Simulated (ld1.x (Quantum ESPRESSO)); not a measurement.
Results of a calculation; reference values are marked as such.
# Pseudopotentials across the periodic table

Generated with ld1.x 7.5 (TM, RRKJ, ultrasoft, PAW), atompaw 4.2 or ONCVPSP 4.0.1. The cutoff is in Ry: for ld1.x and atompaw files where the sum of valence levels is converged to 10 mRy in a Bessel basis, for ONCV files where the hardest occupied wave has 1 mHa per electron of residual kinetic energy. The error is the largest all-electron minus pseudo excitation energy over each file’s own four to seven test configurations (ionisations up to +4, promotions, holes and added fractions of an electron), all of which were solved. The labels leave out finer settings (local radius, basis sizes, second energies), which also bear on the numbers. Spin-polarised tests are not counted. The rows are a selection from randomly drawn settings: files with unsolved tests, undetermined cutoffs or missed reference levels are left out.

A true bound ghost makes a file unfit for plane-wave use even where its test errors are small: the radial tests pick states by their node count and pass the ghost by.

```csv
element,potential,cutoff (Ry),largest error (meV),bound ghosts
Be,"TM, PBE, scalar-relativistic, rc 2.10/4.20/4.30 (spd), local p, core correction no, reference 2s2 2p0",8,-192,none
O,"PAW, PBE, scalar-relativistic, rc 0.85/1.65/1.55 (spd), local smoothed, core correction yes, reference 2s2 2p4",30,-36,none
Cl,"TM, LDA (PZ), scalar-relativistic, rc 1.00/1.05 (sp), local s, core correction yes, reference 3s1.75 3p5.25",140,+236,none
Cr,"PAW, BP86, scalar-relativistic, rc 1.55/1.45/1.85 (spd), local smoothed, core correction yes, reference 3s2 3p6 3d5 4s1 4p0",40,-21,none
Fr,"TM, PBEsol, scalar-relativistic, rc 2.90/3.28/3.40 (spd), local smoothed, core correction no, reference 6d0 7s0 7p1",45,+568,"p, s"
```

**Question.** Fill in the row for Ir: TM, revPBE, fully relativistic, rc 2.20/2.75/1.25 (spd), local p, core correction no, reference 5d7 6s1.5 6p0.

**Answer.** cutoff 40 Ry, largest error -580 meV, bound ghosts: none.

**Question.** Fill in the row for Ho: TM, revPBE, fully relativistic, rc 2.50/3.50/1.80 (spd), local s, core correction yes, reference 5d1 6s1.5 6p0.

**Answer.** cutoff 18 Ry, largest error -119 meV, bound ghosts: none.

**Question.** Fill in the row for Mn: TM semilocal, PBE, scalar-relativistic, rc 2.60/1.10/1.30 (spd), local d, core correction yes, reference 3p6 3d5 4s2 4p0.

**Answer.** cutoff 140 Ry, largest error -112 meV, bound ghosts: none.

Time and hardware: 8 timed runs behind this took 1.4 to 3.8 s of wall time each (median 2.1 s), on one thread (processor not recorded).
